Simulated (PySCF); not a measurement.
Spectrum to structure. Computed with PySCF 2.14.0, density-fitted response routines, TDDFT wB97X-D/def2-SVPD, vertical, gas phase, core orbitals frozen in the response. Geometries: PBE0-D3(BJ)/def2-SVP, one conformer each.

```tsv
state	ν̃ (cm⁻¹)	f	main configurations (H = HOMO, L = LUMO)
S1	43630	0.0029	H→L (56%), H→L+1 (32%)
S2	50430	0.021	H→L+2 (38%), H→L+1 (30%), H→L (16%)
S3	55000	0.026	H→L+2 (44%), H→L+1 (16%), H→L+3 (12%)
S4	56590	0.017	H→L+3 (52%), H→L+4 (12%), H→L+5 (9%)
S5	58380	0.343	H-1→L (57%)
S6	60360	0.109	H→L+4 (37%), H-3→L (14%)
```

Problem. Which candidate is it? All have the formula C6H9NS.
A. `S=CN(C)CC#CC`
B. `C[C@@H]1CC[C@H](C#N)S1`
C. `C=CC[C@@H](C#N)SC`
D. `CN(C)c1cccs1`

Solution. C. Its S1, at 5.41 eV, is the highest among the candidates; the nearest of the others has S1 at 5.13 eV. S1 is HOMO→LUMO (56%), HOMO→LUMO+1 (32%). Löwdin shares by element: HOMO sulfur 67%, carbon 17% or more (atoms not listed hold the other 16%); LUMO carbon 34% or more, sulfur 23%, nitrogen 9% (atoms not listed hold the other 34%). At the same level the other candidates give, for their lowest levels:
- `CN(C)c1cccs1`: 4.90 eV (f 0.197); 5.12 eV (f 0.003); 5.51 eV (f 0.022); 5.99 eV (f 0.005); 6.26 eV (f 0.005); T1 3.41 eV; HOMO -7.10, LUMO 1.80 eV
- `CC#CCN(C)C=S`: 3.51 eV (f 0.000); 5.18 eV (f 0.307); 6.22 eV (f 0.058); 6.31 eV (f 0.030); 6.53 eV (f 0.048); HOMO -7.94, LUMO 0.82 eV
- `C[C@@H]1CC[C@H](C#N)S1`: 5.13 eV (f 0.001); 6.35 eV (f 0.018); 6.40 eV (f 0.021); 7.24 eV (f 0.013); 7.46 eV (f 0.007); HOMO -8.78, LUMO 1.46 eV

The values belong to the conformer `[CH2:1]=[CH:2][CH2:3][C@@H:4]([C:5]#[N:6])[S:7][CH3:8]`: C1–C2–C3–C4 117°, C2–C3–C4–C5 60°, C3–C4–S7–C8 -68°.
Triplets come from the Tamm–Dancoff approximation.

Time and hardware: 4 timed runs behind this (TDDFT wB97X-D/def2-SVPD; inputs of 17 atoms) took 1.8 to 2.9 min of wall time each, on one thread (processor not recorded).
